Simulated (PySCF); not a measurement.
## Excitation energy of Po⁺ by level of theory

Po⁺ [Xe] 4f14 5d10 6s2 6p3 (4S) → Po⁺ [Xe] 4f14 5d10 6s1 6p3 7s1 (6S), as a difference of total energies. All numbers are calculated (PySCF 2.14, scalar relativity by spin-free X2C-1e, in aug-cc-pwCVTZ-DK3). Correlated levels: valence: [Xe] 4f14 5d10 frozen; valence and next inner shell: [Kr] 4d10 4f14 frozen. The calculations carry no spin-orbit coupling.

| method | excitation energy (cm⁻¹) |
| --- | --- |
| UHF | 136220 |
| LDA | 157680 |
| PBE | 154790 |
| PBE0 | 152580 |
| r2SCAN | 153620 |
| MP2 (valence) | 142980 |
| SCS-MP2 (valence) | 146100 |
| MP2 (valence and next inner shell) | 153150 |
| SCS-MP2 (valence and next inner shell) | 154170 |

Spin-orbit coupling is strong in these open shells (close to jj coupling). The scalar numbers leave it out and a first-order estimate fails, so it can dominate the gap to the real levels.

The promoted electron is Rydberg-like, and one or two diffuse shells describe it only roughly, which tends to raise the upper state.
